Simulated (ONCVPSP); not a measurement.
# Transferability test, ONCV potential for gadolinium

| Quantity | Value |
| --- | --- |
| Element | gadolinium (Gd) |
| Generator | ONCVPSP 4.0.1 |
| Type | optimised norm-conserving Vanderbilt (ONCV) |
| Functional | BLYP |
| Relativity | scalar-relativistic |
| Frozen core | [Kr] 4d10 4f7 |
| Valence charge | 11 |
| Reference configuration | 5s2 5p6 5d1 6s2 |
| Partial waves | 5s+6s: rc 2.30 bohr, ncon 4, nbas 9, qcut 5 1/bohr, 2 projectors; 5p: rc 2.00 bohr, ncon 4, nbas 8, qcut 5.5 1/bohr, 2 projectors, debl 1.4 Ha; 5d: rc 3.70 bohr, ncon 3, nbas 8, qcut 3.6 1/bohr, 2 projectors, debl 1.9 Ha |
| Local potential | polynomial inside 1.55 bohr (lpopt 5, dvloc0 4 Ha) |
| Core correction | Teter function, fcfact 1.75, rcfact 1.7 |

Energies are relative to the spin-unpolarised reference configuration 5s2 5p6 5d1 6s2; without spin polarisation the order of configurations can differ from experiment. Not all tests gave a result: 1 of 4 tests not solved or not reliable.

```csv
valence configuration,charge,ΔE all-electron (eV),error AE − PS (meV)
5s2 5p6 5d1 6s1,+1,6.571,-4.5
5s2 5p6 5d1 6s0,+2,18.774,-28
5s2 5p6 5d2 6s0,+1,7.797,+25
```

Levels in the configuration 5s2 5p6 5d2 6s0:

| level | all-electron (eV) | pseudo (eV) |
| --- | --- | --- |
| 5s | -53.939 | -54.191 |
| 5p | -31.554 | -31.696 |
| 5d | -7.086 | -7.143 |

Time and hardware: the ONCVPSP run behind this took 5.4 s of wall time on one thread (processor not recorded).
